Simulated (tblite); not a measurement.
Compound: C3H12FNSi2.
Numbering: `[CH3:1][NH:2][Si@@H:3]([F:4])[C@H:5]([CH3:6])[SiH3:7]` (hydrogens: H8, H9, H10 on C1; H11 on N2; H12 on Si3; H13 on C5; H14, H15, H16 on C6; H17, H18, H19 on Si7)

Geometry (GFN2-xTB, Å), atoms numbered from 1 in this order:
```
atom  x, y, z in Å
C1    -2.8800    0.5156   -0.5518
N2    -1.4801    0.5859   -0.1983
Si3   -0.6100   -0.7153    0.4908
F4    -0.9428   -1.9749   -0.4671
C5     1.2424   -0.3323    0.4281
C6     1.6216    0.7927    1.3925
Si7    1.8882    0.0177   -1.3332
H8    -3.0876    1.1871   -1.3867
H9    -3.1082   -0.5021   -0.8567
H10   -3.5366    0.7826    0.2830
H11   -1.1965    1.5257    0.0285
H12   -1.0561   -1.2038    1.7976
H13    1.7440   -1.2407    0.7763
H14    1.2952    0.5686    2.4076
H15    1.1619    1.7323    1.0925
H16    2.7004    0.9419    1.4116
H17    1.5911   -1.1013   -2.2238
H18    1.2989    1.2598   -1.8436
H19    3.3443    0.2001   -1.2549
```

Computed values, GFN2-xTB/tblite, gas phase, harmonic and unscaled. Errors from tens to a few hundred cm⁻¹ against measured bands are possible. Modes of hydrogen on silicon can be 10 to 20 % off. One conformer, not necessarily the lowest.

Harmonic wavenumbers (cm⁻¹): 34.2, 70.0, 98.9, 118.8, 127.7, 155.6, 180.1, 221.5, 250.6, 284.4, 319.2, 351.2, 484.4, 513.4, 539.4, 601.1, 685.7, 715.3, 756.6, 778.4, 789.5, 798.9, 829.5, 851.5, 992.6, 1058.4, 1066.3, 1085.2, 1109.2, 1160.8, 1163.9, 1278.9, 1366.4, 1421.1, 1424.3, 1489.4, 1498.9, 1515.2, 1519.6, 2210.0, 2233.1, 2236.6, 2286.6, 2916.8, 2926.6, 2978.4, 2997.7, 3007.0, 3022.9, 3046.6, 3465.8.

A = 2275, B = 1065, C = 1020 MHz; mass 137.049 u (most abundant isotopes); point group C1, symmetry number 1.

Question: Zero-point energy?

Answer: Half the sum of the wavenumbers: 31517 cm⁻¹ = 90.11 kcal/mol.

Question: What is S at 400 K and 1 bar for an ideal gas of classical rigid rotors and harmonic oscillators?

Answer: Translation 42.14, rotation 30.13, vibration 48.33: S = 120.6 cal/(mol K).

Question: And Cp and H(400 K) − H(0)?

Answer: Cp = 52.35 cal/(mol K), of which vibrations give 44.40 (their classical limit is 51 R = 101.3); H(400 K) − H(0) = 12.86 kcal/mol without the zero-point energy, 9.68 from vibrations.

Question: Blend soft modes into free rotors: weight 1/[1 + (100 cm⁻¹/ν̃)⁴] for the oscillator and the rest for a rotor with moment μB/(μ + B), μ = h/(8π²ν), B = 10⁻⁴⁴ kg m². What vibrational entropy results?

Answer: 44.45 cal/(mol K) in place of 48.33, which changes −T·S at 400 K by +1.55 kcal/mol.

Question: What must be added to the electronic energy to get the Gibbs energy at 400 K and 1 bar?

Answer: ZPE + [H(400 K) − H(0)] − T·S = 90.11 + 12.86 − 48.24 = 54.73 kcal/mol.

Question: How do the functions run with temperature in this model?

Answer: 
| T (K) | S (cal/(mol K)) | Cp (cal/(mol K)) | H − H(0) (kcal/mol) | G − H(0) (kcal/mol) | ln q(vib) |
| --- | --- | --- | --- | --- | --- |
| 50 | 60.0 | 14.8 | 0.54 | -2.46 | 0.75 |
| 100 | 72.7 | 22.2 | 1.47 | -5.80 | 2.34 |
| 298.15 | 106.6 | 43.0 | 7.99 | -23.80 | 8.97 |
| 373.15 | 117.0 | 50.0 | 11.49 | -32.19 | 11.32 |
| 500 | 133.1 | 60.0 | 18.49 | -48.07 | 15.12 |
| 750 | 160.4 | 74.2 | 35.40 | -84.87 | 22.06 |
| 1000 | 183.1 | 83.7 | 55.21 | -127.88 | 28.32 |

q(vib) and H(0) count from the zero-point level.

Question: Which modes carry the vibrational entropy at 400 K?

Answer: 34.2 cm⁻¹: 6.15; 70.0 cm⁻¹: 4.73; 98.9 cm⁻¹: 4.05; 118.8 cm⁻¹: 3.69; 127.7 cm⁻¹: 3.55; 155.6 cm⁻¹: 3.17 cal/(mol K); the other 45 give 22.98 together.

Hindered rotation and anharmonicity are outside this model. Other conformers, if any are populated, would add a mixing term that is left out. The structure is chiral; the term R ln 2 for an equal mix with its mirror image is left out.

The run took 0.77 s of wall time on one thread of an Arm Neoverse V1, no GPU, shared host. The figure is for the frequency step alone.
